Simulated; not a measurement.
Correlation energies from several functionals, in hartree. Species: He [He]; Cd [Kr] 4d10 5s2; Li [He] 2s1; Zn2+ [Ar] 3d10; Zr4+ [Kr]. All-electron calculation, non-relativistic Kohn-Sham, exchange-only LDA, spin-polarised, spherical densities, point nucleus. Program: a radial shooting solver on a logarithmic mesh with Libxc functionals. Every spin shell is full or empty, so the densities are truly spherical. Functionals are evaluated on that one density, not self-consistently.

functional	He	Cd	Li	Zn2+	Zr4+
PW92	-0.11055	-4.5479	-0.14961	-2.5707	-3.4728
VWN5	-0.11092	-4.5677	-0.15028	-2.5831	-3.4885
Wigner	-0.095166	-2.5592	-0.10394	-1.5009	-1.9382
Chachiyo	-0.10753	-4.4868	-0.14646	-2.5320	-3.4264
P86	-0.042864	-2.8715	-0.051983	-1.5350	-2.1120
PW91	-0.044591	-2.7338	-0.056606	-1.4741	-2.0164
OP (B88)	-0.050542	-2.3486	-0.061564	-1.3331	-1.7758
TPSS	-0.042074	-2.5334	-0.048734	-1.3597	-1.8563
revTPSS	-0.045208	-2.5661	-0.051793	-1.3796	-1.8804
SCAN	-0.037539	-2.5388	-0.045711	-1.3639	-1.8428
r2SCAN	-0.037539	-2.5543	-0.045752	-1.3711	-1.8594
B95	-0.041166	-3.0745	-0.053408	-1.6288	-2.2725
Tao-Mo	-0.028407	-2.4436	-0.034160	-1.2942	-1.7758

Timing: 5 timed runs behind this needed 0.04 to 0.15 s of wall time each (median 0.1 s), on one thread (processor not recorded).
